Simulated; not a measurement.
Ionisation ladder of polonium, from Po XXIII to Po XLIV. Each ion is in the ground configuration listed by NIST, and IE = E(next ion) - E(this ion). All-electron calculation, scalar-relativistic Kohn-Sham, r2SCAN, spin-polarised, spherical densities, finite nucleus; open shells are filled with parallel spins first (spin-orbit coupling, left out, can overturn this in heavy ions); meta-GGA in the generalised Kohn-Sham scheme; Fermi nuclear charge, rms radius 5.5628 fm. Program: a radial shooting solver on a logarithmic mesh with Libxc functionals.

| species | configuration | IE, Delta-SCF (eV) | <r> HOMO (bohr) |
|---|---|---|---|
| Po XXIII | [Kr] 4d10 4f14 5s2 | 657.47 | 0.737 |
| Po XXIV | [Kr] 4d10 4f14 5s1 | 689.52 | 0.731 |
| Po XXV | [Kr] 4d10 4f14 | 786.94 | 0.407 |
| Po XXVI | [Kr] 4d10 4f13 | 837.68 | 0.401 |
| Po XXVII | [Kr] 4d10 4f12 | 889.46 | 0.396 |
| Po XXVIII | [Kr] 4d10 4f11 | 942.24 | 0.391 |
| Po XXIX | [Kr] 4d10 4f10 | 996.00 | 0.386 |
| Po XXX | [Kr] 4d10 4f9 | 1050.7 | 0.381 |
| Po XXXI | [Kr] 4d10 4f8 | 1106.3 | 0.376 |
| Po XXXII | [Kr] 4d10 4f7 | 1182.0 | 0.370 |
| Po XXXIII | [Kr] 4d10 4f6 | 1240.8 | 0.365 |
| Po XXXIV | [Kr] 4d10 4f5 | ? | 0.361 |
| Po XXXV | [Kr] 4d10 4f4 | 1361.2 | 0.357 |
| Po XXXVI | [Kr] 4d10 4f3 | 1422.8 | 0.353 |
| Po XXXVII | [Kr] 4d10 4f2 | ? | 0.350 |
| Po XXXVIII | [Kr] 4d10 4f1 | 1548.4 | 0.346 |
| Po XXXIX | [Kr] 4d10 | 1882.0 | 0.366 |
| Po XL | [Kr] 4d9 | 1942.0 | 0.364 |
| Po XLI | [Kr] 4d8 | ? | 0.361 |
| Po XLII | [Kr] 4d7 | ? | 0.359 |
| Po XLIII | [Kr] 4d6 | 2123.3 | 0.357 |
| Po XLIV | [Kr] 4d5 | 2206.6 | 0.354 |

Estimate the withheld Delta-SCF values.

Answer. Po XXXIV: 1300.5 eV (NIST 1320); Po XXXVII: 1485.2 eV (NIST 1510); Po XLI: 2002.2 eV (NIST 1986); Po XLII: 2062.7 eV (NIST 2052).

Time and hardware: 23 timed runs behind this needed 0.16 to 0.24 s of wall time each (median 0.19 s), on one thread (processor not recorded).
